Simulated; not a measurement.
Reactions of `NC(F)(F)N[SiH3]`.

Gas-phase electronic energies from the program, PBE0-D4/def2-TZVP geometries. CBS: MP2 limit from def2 TZ/QZ plus the TZ coupled-cluster correction, frozen cores. This one scheme is used for every species, atoms too. Functionals use def2-TZVPP. B3LYP here is the variant with VWN-RPA as its local correlation; programs differ in this. No spin–orbit coupling; open shells (•) take unrestricted orbitals. Spin–orbit coupling would lower the free atoms: a little for C, F, Si. One conformer a species, not always the lowest.

```
                                                           reaction  CCSD(T)/CBS(def2) (eV)
              `NC(F)(F)N[SiH3]` + `C=N` → `C=NC(N)(F)F` + `N[SiH3]`                       ?
                                `NC(F)(F)N[SiH3]` → `N[Si](N)(F)CF`                   -3.15
                  `NC(F)(F)N[SiH3]` + H₂O → `OC(F)(F)N[SiH3]` + NH₃                    0.10
      `NC(F)(F)N[SiH3]` + `O[SiH3]` → `NC(F)(F)O[SiH3]` + `N[SiH3]`                    0.13
              `NC(F)(F)N[SiH3]` + `CBN` → `CBN[SiH3]` + `NC(N)(F)F`                    0.07
      `NC(F)(F)N[SiH3]` + `C=CCCl` → `[SiH3]/C=C\CCl` + `NC(N)(F)F`                       ?
`NC(F)(F)N[SiH3]` + `CNB[SiH3]` → `CN([SiH3])B[SiH3]` + `NC(N)(F)F`                    0.16
          `NC(F)(F)N[SiH3]` + `C=NCO` → `C=NCO[SiH3]` + `NC(N)(F)F`                   -0.46
                      `NC(F)(F)N[SiH3]` + H₂ → `FC(F)N[SiH3]` + NH₃                       ?
                  `NC(F)(F)N[SiH3]` → C• + 2 F• + 6 H• + 2 N• + Si•                   44.17
```

Question: Fill in the missing values. (An estimate is asked.)

Answer: the program gave: `NC(F)(F)N[SiH3]` + `C=N` → `C=NC(N)(F)F` + `N[SiH3]`: +0.05 eV; `NC(F)(F)N[SiH3]` + `C=CCCl` → `[SiH3]/C=C\CCl` + `NC(N)(F)F`: +0.52 eV; `NC(F)(F)N[SiH3]` + H₂ → `FC(F)N[SiH3]` + NH₃: -0.33 eV.

Largest T1 diagnostic: 0.014, for `CNB[SiH3]`.

Wall-clock times of runs on species here (2 to 15 atoms): PBE0-D4/def2-TZVPP single point (21 runs), 0.05 to 14 s each; PBE0-D4/def2-TZVP relaxation (21 runs), 0.15 s to 2.9 min each; PBE0-D4/def2-TZVP vibrational analysis (14 runs), 0.15 s to 5.9 min each; CCSD(T)/def2-TZVPP single point (21 runs), 0.1 s to 9.9 min each. They ran on 2 to 4 threads of various AMD EPYC, Arm Neoverse and Intel Xeon processors (where recorded). Some hosts were shared, and the program was a development build.
